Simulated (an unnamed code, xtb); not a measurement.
# Two structures of C2H6AlF

We compare X, `[CH3][Al]([CH3])[F]`, a singlet, with Y, a singlet given by its coordinates. Both are isolated molecules in the gas phase, relaxed with B3LYP-D3(BJ)/def2-SVP.

X (Å):

```xyz
10

C     1.8720   -0.6921   -0.0157
C    -1.2173    0.8823    0.3689
Al   -0.0404   -0.5002   -0.3405
F    -0.7480   -1.6468   -1.3393
H     2.3298    0.2252    0.3894
H     2.4150   -0.9747   -0.9332
H     2.0527   -1.4988    0.7178
H    -1.3875    1.6623   -0.3955
H    -0.7974    1.3842    1.2561
H    -2.2090    0.4797    0.6341
```

Y (Å):

```json
{"atom": "C", "x (Å)": "0.4542", "y (Å)": "-0.9749", "z (Å)": "-1.7631"}
{"atom": "C", "x (Å)": "0.4421", "y (Å)": "-0.4856", "z (Å)": "-0.3065"}
{"atom": "Al", "x (Å)": "0.2371", "y (Å)": "1.4350", "z (Å)": "-0.0129"}
{"atom": "F", "x (Å)": "0.0864", "y (Å)": "2.4443", "z (Å)": "-1.3389"}
{"atom": "H", "x (Å)": "-0.4787", "y (Å)": "-0.7132", "z (Å)": "-2.2882"}
{"atom": "H", "x (Å)": "0.1991", "y (Å)": "2.1456", "z (Å)": "1.3983"}
{"atom": "H", "x (Å)": "-0.3642", "y (Å)": "-0.9864", "z (Å)": "0.2652"}
{"atom": "H", "x (Å)": "0.5720", "y (Å)": "-2.0696", "z (Å)": "-1.8309"}
{"atom": "H", "x (Å)": "1.3691", "y (Å)": "-0.7947", "z (Å)": "0.2155"}
{"atom": "H", "x (Å)": "1.2780", "y (Å)": "-0.5213", "z (Å)": "-2.3378"}
```

Close contacts (Å): C1–C2 1.54, C2–Al3 1.95, Al3–F4 1.67, C1–H5 1.10, C1–H8 1.10, C1–H10 1.10, C2–H7 1.11, C2–H9 1.11, Al3–H6 1.58.

Runs give these differences E(Y) − E(X): GFN2-xTB −6.7 kcal/mol; HF/STO-3G +16.1 kcal/mol (at GFN2-xTB geometries); r2SCAN-D4/def2-SVP +16.4 kcal/mol (at GFN2-xTB geometries).

Problem. Estimate which is lower in electronic energy at CCSD(T)/def2-SVP + ΔMP2/def2-TZVPP, and by roughly how much.

Solution. The CCSD(T)/def2-SVP + ΔMP2/def2-TZVPP calculation puts structure X lower, by 15.1 kcal/mol.

The same difference at several levels:

| level | geometry | E(Y) − E(X) (kcal/mol) | departure from the last row (kcal/mol) | job, with rough time for the two |
| --- | --- | --- | --- | --- |
| GFN2-xTB | GFN2-xTB | −6.7 | −21.7 | optimisation |
| HF/STO-3G | GFN2-xTB | +16.1 | +1.1 | single point, 1.1 s |
| r2SCAN-D4/def2-SVP | GFN2-xTB | +16.4 | +1.3 | single point, 6.9 s |
| B3LYP-D3(BJ)/def2-SVP | B3LYP-D3(BJ)/def2-SVP | +13.6 | −1.4 | optimisation, 7.5 min |
| HF/def2-SVP | B3LYP-D3(BJ)/def2-SVP | +12.8 | −2.3 | part of the CCSD(T) run |
| MP2/def2-SVP | B3LYP-D3(BJ)/def2-SVP | +13.2 | −1.9 | part of the CCSD(T) run |
| CCSD(T)/def2-SVP | B3LYP-D3(BJ)/def2-SVP | +12.4 | −2.7 | single point |
| CCSD(T)/def2-SVP + ΔMP2/def2-TZVPP | B3LYP-D3(BJ)/def2-SVP | +15.1 |  | single point, 52 s |

GFN2-xTB puts the two in the other order. The largest departure from CCSD(T)/def2-SVP + ΔMP2/def2-TZVPP is that of GFN2-xTB, 21.7 kcal/mol. The last row adds to CCSD(T) the change of the MP2 difference between the two basis sets, here +2.7 kcal/mol.

With harmonic frequencies from B3LYP-D3(BJ)/def2-SVP (ideal gas, rigid rotor, one conformer each, 298.15 K, 1 atm): on the last row, ΔE + ΔZPE = +15.4 kcal/mol. A mode under 50 cm⁻¹ makes harmonic enthalpies and free energies unreliable, so none is given.

The correlated steps freeze 8 core orbitals. Codes used: unnamed code, xtb 6.7.1; the last row on 2 threads of Intel(R) Xeon(R) Processor @ 2.50GHz (Skylake/Cascade Lake) on a shared host.
